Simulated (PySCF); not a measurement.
C₄H₆BFO, SMILES CC#CB(F)CO. Atoms are numbered in the order given.

```xyz
13

C     -3.1704     0.7556     0.3896
C     -1.8306     0.2173     0.2207
C     -0.7059    -0.2339     0.0800
B      0.7121    -0.7473    -0.0971
F      0.9326    -2.0670    -0.1450
C      1.9837     0.1735    -0.2336
O      1.6665     1.5473    -0.1727
H     -3.1799     1.8533     0.2916
H     -3.8602     0.3362    -0.3614
H     -3.5691     0.4982     1.3850
H      2.6946    -0.1416     0.5649
H      2.4851    -0.1124    -1.1870
H      2.4831     2.0531    -0.2613
```
Charge 0, spin multiplicity 1.

The structure is a stationary point at B3LYP-D3(BJ)/def2-SVP. The structure was generated by enumeration, and PubChem lists no compound with its InChIKey, so it may never have been made. One conformer was computed; it need not be the lowest.

All values below come from PBE0/def2-TZVP in PySCF.

ESP charges are fitted to the potential on shells at 1.4 to 2.0 van der Waals radii. Atomic charges (e):

```tsv
atom	meta-Löwdin	ESP fit	Mulliken
C1	-0.35	-0.66	-0.49
C2	0.03	0.38	-0.03
C3	-0.18	-0.64	-0.01
B4	0.43	0.80	0.30
F5	-0.29	-0.35	-0.24
C6	[?]	-0.07	-0.12
O7	[?]	-0.62	-0.44
H8	[?]	0.21	0.17
H9	[?]	0.21	0.17
H10	[?]	0.21	0.17
H11	[?]	0.05	0.11
H12	[?]	0.04	0.11
H13	[?]	0.43	0.31
```

Q: Complete the blanks. (Estimate from the structure and the level; the computed values follow.)

A: 
- C6, meta-Löwdin: -0.13
- O7, meta-Löwdin: -0.53
- H8, meta-Löwdin: 0.15
- H9, meta-Löwdin: 0.15
- H10, meta-Löwdin: 0.15
- H11, meta-Löwdin: 0.11
- H12, meta-Löwdin: 0.11
- H13, meta-Löwdin: 0.34

Computed Mayer and Wiberg (Löwdin basis) orders of the bonds:
| bond | Mayer | Wiberg |
|---|---|---|
| C1–C2 | 0.98 | 1.39 |
| C2–C3 | 2.58 | 2.64 |
| C3–B4 | 1.19 | 1.25 |
| B4–F5 | 1.19 | 2.02 |
| B4–C6 | 1.03 | 1.22 |
| C6–O7 | 1.01 | 1.57 |
| C1–H8 | 0.97 | 0.88 |
| C1–H9 | 0.97 | 0.87 |
| C1–H10 | 0.97 | 0.87 |
| C6–H11 | 0.92 | 0.82 |
| C6–H12 | 0.92 | 0.82 |
| O7–H13 | 0.90 | 1.03 |
